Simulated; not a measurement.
Cartesian coordinates (Å):
```xyz
41

Si     0.5424    -0.0074     0.7490
Si    -1.6457     2.3200     0.6612
Si    -3.9801     0.1455     0.6389
Si    -1.7987    -2.1810     0.7119
Si     0.5867    -0.0448    -2.4585
Si    -1.5850     2.2849    -2.5288
Si    -3.9180     0.1081    -2.5476
Si    -1.7383    -2.2210    -2.4793
O     -0.3299     1.3845     1.0344
O     -0.4221    -1.3297     1.0673
O      1.0017    -0.0425    -0.8551
O     -3.0459     1.4786     0.9649
O     -1.5933     2.7630    -0.9393
O     -3.1381    -1.2398     0.9965
O     -4.4159     0.1416    -0.9639
O     -1.7773    -2.6598    -0.8789
O     -0.2535     1.3397    -2.8299
O     -0.3456    -1.3766    -2.8021
O     -2.9693     1.4324    -2.8687
O     -3.0615    -1.2841    -2.8399
H     -1.6281     3.5408     1.4985
H     -5.2030     0.1966     1.4711
H     -1.8640    -3.3825     1.5744
H      1.8165    -0.0950    -3.2815
H     -1.5315     3.4841    -3.3946
H     -5.1064     0.1390    -3.4290
H     -1.7680    -3.4410    -3.3167
C      2.0654    -0.0463     1.8072
C      3.0541     1.1097     1.5386
C      4.3760     0.6447     2.1956
C      4.3011    -0.9094     2.2522
C      2.9538    -1.2918     1.5972
H      1.7374    -0.0076     2.8715
H      3.1911     1.2210     0.4413
H      2.6923     2.0850     1.9202
H      4.4624     1.0638     3.2187
H      5.2595     1.0067     1.6330
H      4.3211    -1.2565     3.3054
H      5.1575    -1.3964     1.7446
H      2.5086    -2.2170     2.0141
H      3.0918    -1.4600     0.5070
```
Charge 0, multiplicity 1.

### Question
What is the computed dipole moment, LUMO and HOMO (PBE0-D3(BJ)/def2-SVP // PBE-D3(BJ)/def2-SVP)?

### Answer

```
Item              Value
-------------  --------
dipole moment    1.31 D
LUMO            0.55 eV
HOMO           -8.63 eV
```
